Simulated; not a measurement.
Species: Ru I. Configuration: [Ar] 3d10 4s2 4p4 4d7 5s1 4f2 (not the ground configuration). All-electron calculation, Dirac Kohn-Sham, PBE, spin-unpolarised, spherical densities, finite nucleus; open shells are shared between the two j in proportion to 2j + 1; Fermi nuclear charge, rms radius 4.4809 fm. Program: a radial shooting solver on a logarithmic mesh with Libxc functionals.

Normalised radial functions P(r) = r R(r) (large component), r in bohr:

r,4p3/2,4f7/2
0.003594,0.0051,0.0000
0.005855,0.0126,0.0000
0.009615,0.0309,0.0000
0.01566,0.0707,0.0000
0.02552,0.1486,0.0000
0.04157,0.2694,0.0000
0.06826,0.3741,0.0000
0.1112,0.2692,0.0002
0.1812,-0.1954,0.0009
0.2975,-0.5839,0.0029
0.4846,-0.0290,0.0077
0.7895,0.9502,0.0169
1.286,0.9042,0.0327
2.112,0.2605,0.0642
3.44,0.0202,0.1291
5.605,0.0002,0.2385
9.204,0.0000,0.3298
14.99,0.0000,0.2017
24.43,0.0000,0.0339

4p3/2: eigenvalue -66.244 eV, 2 radial nodes at r = 0.153, 0.491 bohr, <r> = 1.11 bohr, 90 % of the charge inside 1.63 bohr. 4f7/2: eigenvalue -0.603 eV, 0 radial nodes, <r> = 10.4 bohr, 90 % of the charge inside 15.4 bohr.

The calculation behind this took 0.16 s (wall time) on one thread (processor not recorded).
